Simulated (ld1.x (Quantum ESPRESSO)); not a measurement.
PBE TM dataset for plutonium, scalar-relativistic all-electron reference.

plutonium (Pu), norm-conserving Troullier–Martins (Kleinman–Bylander form), made with ld1.x (Quantum ESPRESSO) 7.5 (PBE, scalar-relativistic). Core [Xe] 4f14 5d10 6s2, reference 5f6 6p6 6d0 7s0 7p0 (charge +2). Waves: 7s (bound, empty): rc 2.90 bohr; 6p (bound): rc 1.70 bohr; 6d (bound, empty): rc 3.75 bohr; 5f (bound): rc 1.05 bohr. Local part: all-electron potential smoothed inside 2.05 bohr (lloc = -2). Core correction: none.

Estimate the cutoffs (Ry, on a coarse ladder) from which the occupation-weighted sum of valence levels, in a spherical-Bessel basis at the reference potential, stays within 10 and 1 mRy of its value at 400 Ry.

160 Ry and 200 Ry.

What does a ghost test show?

Ghost state, extra bound levels that the all-electron valence spectrum of the same l lacks: s at -40.5 eV. A true bound ghost makes a file unfit for plane-wave use.

Which valence shell sets the plane-wave cutoff?

5f: its level needs 180 Ry to come within 1 mRy, against 55 Ry for 6p.

Tests: 5f6 6p6 6d0 7s2 7p0; 5f6 6p6 6d0 7s1 7p0; 5f5 6p6 6d0 7s0 7p0; 5f5 6p6 6d1 7s1 7p0; 5f7 6p6 6d0 7s0 7p0; 5f6 6p6 6d0 7s0 7p1; 5f6 6p6 6d1 7s1 7p0. Which has the largest error in its energy relative to the reference configuration, and how large is it?

5f5 6p6 6d1 7s1 7p0, with -144 meV (all-electron minus pseudo) on -9.30 eV.

The run behind this took 2.2 s of wall time on one thread (processor not recorded).
